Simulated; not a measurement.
All-electron atom: Ds in [Rn] 5f14 6d9 7s1 (a chosen configuration; the ground configuration is not known).

Calculated with a radial shooting solver on a logarithmic mesh with Libxc functionals: scalar-relativistic Kohn-Sham, PBE, spin-polarised, spherical densities, point nucleus; open shells are filled with parallel spins first (spin-orbit coupling, left out, can overturn this in heavy ions).

Energy parts (hartree):
total: -44801.6875
kinetic: 59344.6975
electron-nucleus: -119516.7979
Hartree: 16031.4885
exchange-correlation: -661.0757

Orbitals (lengths in bohr, moments of r in powers of bohr; r(max) is where P^2 peaks):
orbital  occ.  eigenvalue (hartree)    r(max)   <1/r>       <r^4>      <r>
1s up       1             -6770.452  0.005465   182.8   6.829e-08  0.01007
1s down     1             -6770.451  0.005465   182.8   6.829e-08  0.01007
2s up       1             -1366.167   0.03530   42.98   8.430e-06  0.04236
2s down     1             -1366.166   0.03530   42.98   8.430e-06  0.04236
2p up       3             -1031.958   0.03265   30.60  0.00001010  0.04256
2p down     3             -1031.956   0.03265   30.60  0.00001010  0.04256
3s up       1             -363.8251    0.1021   15.30   0.0003007   0.1106
3s down     1             -363.8244    0.1021   15.30   0.0003007   0.1106
3p up       3             -274.6187    0.1106   11.96   0.0004422   0.1202
3p down     3             -274.6180    0.1106   11.96   0.0004422   0.1202
3d up       5             -219.9065   0.09152   10.80   0.0003552   0.1107
3d down     5             -219.9055   0.09152   10.80   0.0003552   0.1107
4s up       1             -102.5997    0.2265   6.673    0.005648   0.2361
4s down     1             -102.5985    0.2265   6.672    0.005647   0.2361
4p up       3             -73.79734    0.2531   5.423    0.009138   0.2647
4p down     3             -73.79615    0.2531   5.423    0.009138   0.2647
4d up       5             -52.96721    0.2558   4.857     0.01113   0.2734
4d down     5             -52.96583    0.2558   4.857     0.01113   0.2734
4f up       7             -33.32896    0.2160   4.502     0.01027   0.2601
4f down     7             -33.32765    0.2160   4.502     0.01027   0.2601
5s up       1             -25.92091    0.4529   3.143     0.08325   0.4682
5s down     1             -25.91828    0.4529   3.143     0.08325   0.4682
5p up       3             -16.42554    0.5187   2.566      0.1528   0.5420
5p down     3             -16.42311    0.5187   2.566      0.1528   0.5420
5d up       5              -8.92036    0.5715   2.186      0.2674   0.6138
5d down     5              -8.91771    0.5715   2.186      0.2672   0.6137
6s up       1              -4.39003    0.9072   1.405       1.557   0.9710
6s down     1              -4.38109    0.9069   1.406       1.548   0.9699
5f up       7              -2.04384    0.6397   1.728      0.7569   0.7526
5f down     7              -2.03907    0.6396   1.730      0.7499   0.7516
6p up       3              -1.94129     1.110   1.064       4.279    1.232
6p down     3              -1.92290     1.108   1.068       4.213    1.228
7s up       1              -0.31438     2.207  0.4849       97.09    2.617
7s down     0              -0.27654     2.210  0.4789       106.8    2.658
6d up       5              -0.22354     1.499  0.6716       39.35    1.943
6d down     4              -0.18967     1.489  0.6745       41.44    1.945

The highest occupied level is 6d down at -5.161 eV. The configuration is held as typed, so some empty levels lie below it. Spin moment in Bohr magnetons: 2. Summed over all electrons, <r^2> = 79.45 bohr^2, which gives a Langevin (diamagnetic) susceptibility term of -62.9 x 10^-6 cm^3/mol.

Run on one thread of a shared host, so times are rough (Arm Neoverse N1): 0.54 s of CPU time, 0.54 s wall, 15 iterations on 2728 mesh points.
